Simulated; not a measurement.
Species: the holmium ion Ho+. Configuration: [Xe] 4f11 6s1. Calculated with a radial shooting solver on a logarithmic mesh with Libxc functionals: scalar-relativistic Kohn-Sham, LDA (Slater exchange, VWN5 correlation), spin-polarised, spherical densities, finite nucleus; open shells are filled with parallel spins first (spin-orbit coupling, left out, can overturn this in heavy ions); Fermi nuclear charge, rms radius 5.2022 fm.

Local quantities along the radius. ELF = 1/(1 + alpha^2) is the electron localisation function; alpha = (tau - tau_W)/tau_unif compares the Pauli kinetic energy density with that of the uniform gas (summed over spins). tau is taken from the large components.

| r (bohr) | ELF | alpha |
|---|---|---|
| 0.001615 | 0.999 | 0.02586 |
| 0.002188 | 0.999 | 0.02863 |
| 0.00299 | 0.999 | 0.03348 |
| 0.004052 | 0.998 | 0.04161 |
| 0.005491 | 0.997 | 0.05610 |
| 0.007502 | 0.993 | 0.08495 |
| 0.01017 | 0.979 | 0.1452 |
| 0.01389 | 0.921 | 0.2929 |
| 0.01882 | 0.706 | 0.6457 |
| 0.02551 | 0.390 | 1.250 |
| 0.03485 | 0.361 | 1.329 |
| 0.04724 | 0.612 | 0.7955 |
| 0.06453 | 0.743 | 0.5884 |
| 0.08746 | 0.548 | 0.9081 |
| 0.1185 | 0.343 | 1.384 |
| 0.1619 | 0.624 | 0.7765 |
| 0.2195 | 0.714 | 0.6325 |
| 0.2974 | 0.291 | 1.560 |
| 0.4063 | 0.476 | 1.049 |
| 0.5507 | 0.715 | 0.6308 |
| 0.7523 | 0.474 | 1.052 |
| 1.02 | 0.350 | 1.363 |
| 1.382 | 0.561 | 0.8847 |
| 1.888 | 0.458 | 1.089 |
| 2.559 | 0.149 | 2.389 |
| 3.467 | 0.272 | 1.636 |
| 4.737 | 0.759 | 0.5639 |
| 6.42 | 0.816 | 0.4745 |
| 8.771 | 0.327 | 1.435 |

On this mesh the ELF has minima near r = 0.030, 0.12, 0.35, 0.88, 3.0 bohr, which separate the shells, and maxima near 0.065 (0.74), 0.19 (0.73), 0.55 (0.72), 1.6 (0.57), 5.5 (0.83).

Self-consistent cycle (total energy in hartree, residual of the potential): 1: -12599.77894, 8e+00; 2: -12606.03943, 3e+00; 3: -12606.87785, 7e-01; 4: -12606.61390, 1e+00; 5: -12606.89818, 4e-01; 6: -12606.92785, 3e-01; 7: -12606.93988, 1e-01; 8: -12606.94435, 3e-02; 9: -12606.94455, 2e-03; 10: -12606.94455, 4e-04; 11: -12606.94455, 5e-05; 12: -12606.94455, 9e-06; 13: -12606.94455, 2e-06; 14: -12606.94455, 8e-08; 15: -12606.94455, 3e-09.

The run behind this needed 0.27 s of wall time on one thread (processor not recorded).
